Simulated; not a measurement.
Species: Ra. Configuration: [Rn] 6d1 7s1 (not the ground configuration).

Method: non-relativistic Kohn-Sham, PBE, spin-polarised, spherical densities, point nucleus; open shells are filled with parallel spins first (spin-orbit coupling, left out, can overturn this in heavy ions); relativity is left out, which matters for an element this heavy; computed with a radial shooting solver on a logarithmic mesh with Libxc functionals.

Energy parts (hartree):
part                       energy
total                 -23098.1684
kinetic                23093.2621
electron-nucleus      -54837.1460
Hartree                 9051.0244
exchange-correlation    -405.3089

Orbitals (lengths in bohr, moments of r in powers of bohr; r(90%) holds 90 % of the orbital's charge):
orbital  occ.  eigenvalue (hartree)       <r^4>  r(90%)      <r>
1s up       1             -3364.786   3.923e-07  0.0305  0.01719
1s down     1             -3364.786   3.923e-07  0.0305  0.01719
2s up       1             -577.3201  0.00006189   0.110  0.07207
2s down     1             -577.3197  0.00006189   0.110  0.07207
2p up       3             -557.5772  0.00003847  0.0980  0.06081
2p down     3             -557.5769  0.00003847  0.0980  0.06081
3s up       1             -142.6344    0.002023   0.262   0.1801
3s down     1             -142.6342    0.002023   0.262   0.1801
3p up       3             -133.0832    0.001765   0.254   0.1711
3p down     3             -133.0830    0.001765   0.254   0.1711
3d up       5             -115.2474    0.001140   0.229   0.1485
3d down     5             -115.2471    0.001140   0.229   0.1485
4s up       1             -34.51511     0.04080   0.553   0.3880
4s down     1             -34.51480     0.04080   0.553   0.3880
4p up       3             -30.19043     0.04253   0.560   0.3885
4p down     3             -30.19010     0.04252   0.560   0.3885
4d up       5             -22.15636     0.04582   0.573   0.3874
4d down     5             -22.15596     0.04582   0.572   0.3874
4f up       7             -11.11091     0.05239   0.592   0.3806
4f down     7             -11.11048     0.05238   0.592   0.3806
5s up       1              -7.08774      0.7948    1.16   0.8206
5s down     1              -7.08659      0.7948    1.16   0.8206
5p up       3              -5.49179      0.9991    1.23   0.8625
5p down     3              -5.49068      0.9990    1.23   0.8625
5d up       5              -2.75940       1.861    1.44   0.9847
5d down     5              -2.75823       1.857    1.44   0.9845
6s up       1              -0.99323       23.37    2.70    1.893
6s down     1              -0.98384       22.80    2.68    1.883
6p up       3              -0.58447       43.29    3.15    2.173
6p down     3              -0.57070       41.53    3.12    2.154
6d up       1              -0.07348       656.3    6.19    3.869
7s up       1              -0.09915        1637    7.85    5.375

The highest occupied level is 6d up at -2.000 eV. Virial ratio -V/T = 2.00021. Summed over all electrons, <r^2> = 113.9 bohr^2, which gives a Langevin (diamagnetic) susceptibility term of -90.2 x 10^-6 cm^3/mol. The electron density at the nucleus is 4.911e+05 e/bohr^3.

Cost: the run behind this took 0.19 s of wall time on one thread (processor not recorded).
